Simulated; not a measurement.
Ionisation ladder of rhodium, from Rh I to Rh X. Each ion is in the ground configuration listed by NIST, and IE = E(next ion) - E(this ion). Method: scalar-relativistic Kohn-Sham, PBE, spin-polarised, spherical densities, finite nucleus; open shells are filled with parallel spins first (spin-orbit coupling, left out, can overturn this in heavy ions); Fermi nuclear charge, rms radius 4.4945 fm; computed with a radial shooting solver on a logarithmic mesh with Libxc functionals.

| species | configuration | E (hartree) | IE, Delta-SCF (eV) | -e(HOMO) (eV) | HOMO | <r> HOMO (bohr) | IE, NIST (eV) | kind | error (eV) |
|---|---|---|---|---|---|---|---|---|---|
| Rh I | [Kr] 4d8 5s1 | -4784.06951 | 7.852 | 4.762 | 5s up | 3.24 | 7.459 | exp. | +0.393 |
| Rh II | [Kr] 4d8 | -4783.78095 | 18.521 | 12.852 | 4d down | 1.56 | 18.080 | semi-emp. | +0.441 |
| Rh III | [Kr] 4d7 | -4783.10031 | 30.912 | 24.474 | 4d down | 1.46 | 31.060 | semi-emp. | -0.148 |
| Rh IV | [Kr] 4d6 | -4781.96429 | 44.596 | 37.569 | 4d down | 1.38 | 42 | theory | +2.596 |
| Rh V | [Kr] 4d5 | -4780.32542 | 64.286 | 56.336 | 4d up | 1.30 | 63 | theory | +1.286 |
| Rh VI | [Kr] 4d4 | -4777.96295 | 80.822 | 72.412 | 4d up | 1.25 | 80 | theory | +0.822 |
| Rh VII | [Kr] 4d3 | -4774.99281 | 98.212 | 89.394 | 4d up | 1.21 | 97 | theory | +1.212 |
| Rh VIII | [Kr] 4d2 | -4771.38359 | 116.36 | 107.18 | 4d up | 1.17 | 115 | theory | +1.3 |
| Rh IX | [Kr] 4d1 | -4767.10731 | 135.19 | 125.69 | 4d up | 1.14 | 135 | theory | +0.2 |
| Rh X | [Kr] | -4762.13930 | 208.88 | 198.08 | 4p | 0.981 | 207.51 | semi-emp. | +1.4 |

Reference values: NIST Atomic Spectra Database (exp. = measured, semi-emp. = semi-empirical, theory = theoretical value adopted there). The ionisation energy per charge of the ion left behind rises most, in proportion, at Rh X ([Kr]), from 15.021 to 20.888 eV. Against the entries that are not theoretical the mean signed error is +2.0 % and the largest +5.3 %. Open shells are spherical and high-spin; term and fine-structure splittings are not resolved.

Cost: 11 timed runs behind this took 0.18 to 3.6 s of wall time each (median 0.19 s), on one thread (processor not recorded).
